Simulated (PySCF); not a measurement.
# Electric field gradients and quadrupole coupling constants

Species: C7H8ClFSi.
Structure used (GFN2-xTB), in Å, numbered top down from 1:
```
atom  x, y, z in Å
C1     3.1574    2.4473    1.2040
C2     2.3672    1.8216    0.3392
Cl3    2.2219    2.3570   -1.3160
C4     1.5751    0.6973    0.6423
C5     0.8831   -0.2692    0.8631
Si6   -0.2331   -1.7107    1.1775
F7    -0.1559   -2.0148    2.7628
C8    -2.0186   -1.2643    0.8175
C9    -2.5017   -0.7842   -0.3228
C10   -1.7137   -0.5046   -1.5546
H11    3.2293    2.0987    2.2192
H12    3.7394    3.3058    0.9229
H13    0.2865   -2.9150    0.5410
H14   -2.7127   -1.4181    1.6360
H15   -3.5599   -0.5593   -0.4079
H16   -0.6616   -0.7380   -1.4179
H17   -2.1029   -1.0907   -2.3872
H18   -1.8084    0.5475   -1.8239
```

Field gradients from the PBE0/pcSseg-1 density (PySCF, non-relativistic), principal values in atomic units, ordered |Vxx| ≤ |Vyy| ≤ |Vzz|:

```csv
atom,Vxx,Vyy,Vzz
Cl3,-1.8521,-2.1938,4.0459
```

Q: Find the asymmetry η = (Vxx − Vyy)/Vzz and the couplings χ = eQV/h (234.96 MHz × Q in barn × V in au), with Q(35Cl) = −0.0817 b.

A: 
```json
{"atom": "Cl3", "environment": "vinyl chlorine", "nucleus": "35Cl", "η": "0.08", "χzz (MHz)": "-77.67", "χxx (MHz)": "35.55", "χyy (MHz)": "42.11"}
```

The tensor is traceless: Vxx + Vyy + Vzz = 0.

Q: What is Vzz at Cl3 in SI units (1 au = 9.71736 × 10²¹ V/m²)?

A: 4.0459 au = 39.315 × 10²¹ V/m².

Q: And the gradient at the other heavy atoms, for which no coupling is worked out here?

A: 
| atom | environment | Vzz (au) | η |
| --- | --- | --- | --- |
| C1 | terminal =CH2 carbon | 0.305 | 0.03 |
| C2 | vinylic C–Cl carbon | -0.322 | 0.90 |
| C4 | alkyne carbon | -0.313 | 0.14 |
| C5 | alkyne carbon | -0.346 | 0.02 |
| Si6 | fluorine-bound silicon | 0.676 | 0.78 |
| F7 | silicon-bound fluorine | 1.312 | 0.04 |
| C8 | alkene CH carbon | 0.257 | 0.47 |
| C9 | alkene CH carbon | 0.404 | 0.38 |
| C10 | allylic carbon | 0.047 | 0.45 |

Q: What couplings would deuterons (Q(2H) = 0.00286 b) have in place of the hydrogens, at this geometry?

A: 
```tsv
atom	bonded to	bond length (Å)	Vzz (au)	η	χzz (kHz)
H11	C1	1.076	0.3342	0.06	225
H12	C1	1.075	0.3371	0.05	227
H13	Si6	1.458	0.1622	0.02	109
H14	C8	1.084	0.3254	0.06	219
H15	C9	1.085	0.3164	0.04	213
H16	C10	1.086	0.3142	0.06	211
H17	C10	1.090	0.3100	0.02	208
H18	C10	1.090	0.3096	0.03	208
```

Isolated species at its GFN2-xTB geometry (one conformer only). GFN2-xTB bond lengths can be off by several hundredths of an ångström, more for odd bonds, and the gradients follow them. With a basis this small, the couplings can be 20 % off.

The run behind these numbers computed NMR shieldings as well. Hardware: Arm Neoverse N1, one thread, shared host. Cost: 92 s of wall time, 1.0 GiB resident at most.
